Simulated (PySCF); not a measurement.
C6H4ClNO2.
Atom-mapped SMILES: `[O:1]=[N+:2]([O-:3])[c:4]1[cH:5][cH:6][c:7]([Cl:8])[cH:9][cH:10]1`

Geometry (PBE0-D3(BJ)/def2-SVP, Å), atoms numbered from 1 in this order:
```
atom  x, y, z in Å
O1    -2.245    1.120    0.190
N2    -1.662    0.077   -0.005
O3    -2.190   -1.001   -0.163
C4    -0.196    0.123   -0.057
C5     0.448    1.341    0.140
C6     1.835    1.385    0.090
C7     2.550    0.210   -0.157
Cl8    4.273    0.265   -0.221
C9     1.895   -1.008   -0.352
C10    0.507   -1.052   -0.301
H11   -0.148    2.234    0.328
H12    2.371    2.323    0.240
H13    2.476   -1.911   -0.543
H14   -0.043   -1.981   -0.447
```

NICS = −σ at a ghost point: NICS(0) at the centroid of the ring atoms, NICS(1) 1 Å to either side along the normal of their mean plane, zz for the tensor component along that normal. Level: GIAO B3LYP/pcSseg-1 (PySCF, non-relativistic, gas phase) on the PBE0-D3(BJ)/def2-SVP geometry, one conformer.

Ring bond lengths (Å): C4–C5 1.391, C5–C6 1.389, C6–C7 1.397, C7–C9 1.397, C9–C10 1.389, C10–C4 1.391.

Task: What do the NICS probes read (ppm)?

Result: 
```json
{"ring": "C4–C5–C6–C7–C9–C10", "type": "6-membered carbocycle; formal bonds all aromatic", "NICS(0)": "-9.4", "NICS(1), two faces": "-10.8 / -10.7", "NICS(1)zz, two faces": "-25.3 / -25.3", "rms pucker (Å)": "0.00", "centre to ring atoms, mean (Å)": "1.39"}
```

Task: What can be read from them?

Result: 
- C4–C5–C6–C7–C9–C10: mean NICS(1)zz -25.3 ppm, shielded, aromatic by this magnetic criterion (flat ring, no four-coordinate atom).

Task: What does the geometric index give? HOMA = 1 − mean of α(R − Ropt)² over the ring bonds, with Krygowski's 1993 parameters (CC: Ropt 1.388 Å, α 257.7 Å⁻²).

Result: 
- C4–C5–C6–C7–C9–C10: HOMA 0.99 = 1 − EN − GEO, with mean bond length 1.392 Å, EN = α(Ropt − mean)² = 0.005 and GEO = α × variance = 0.003. The geometric and the magnetic index point the same way.

Task: What is the mean of the two in-plane components of NICS at the first NICS(1) probe listed for ring C4–C5–C6–C7–C9–C10, 1 Å off the ring?

Result: The isotropic value is a third of the trace: (3 × -10.8 − (-25.3))/2 = -3.6 ppm.

Task: How do the values depend on the level or the medium?

Result: 
```json
{"level": "B3LYP/pcSseg-1, gas", "NICS(0), C4–C5–C6–C7–C9–C10": "-9.4", "mean NICS(1)zz, C4–C5–C6–C7–C9–C10": "-25.3"}
{"level": "PBE0/pcSseg-1, gas", "NICS(0), C4–C5–C6–C7–C9–C10": "-9.5", "mean NICS(1)zz, C4–C5–C6–C7–C9–C10": "-25.8"}
```

The geometry is the same throughout.

Hardware: an Arm Neoverse V1 with one thread (shared host). Cost: 40 s wall. This is the whole shielding run at B3LYP/pcSseg-1, SCF included.
